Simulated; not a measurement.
Species: Os4+. Configuration: [Kr] 4d10 4f14 5s1.5 5p6 5d4 5f0.5 (fractional occupations, a model configuration). Calculated with a radial shooting solver on a logarithmic mesh with Libxc functionals: scalar-relativistic Kohn-Sham, PBE, spin-polarised, spherical densities, finite nucleus; open shells are filled with parallel spins first (spin-orbit coupling, left out, can overturn this in heavy ions); Fermi nuclear charge, rms radius 5.4126 fm.

X-ray form factor f0, the Fourier transform of the density (f0(0) = 72):

sin(theta)/lambda (1/angstrom),f0 (electrons)
0.05,71.343
0.1,69.529
0.15,66.901
0.2,63.785
0.25,60.434
0.3,57.042
0.4,50.633
0.5,45.059
0.6,40.309
0.8,32.634
1,26.717
1.25,21.398
1.5,17.978
2,14.173

The run behind this needed 0.28 s on one thread (processor not recorded).
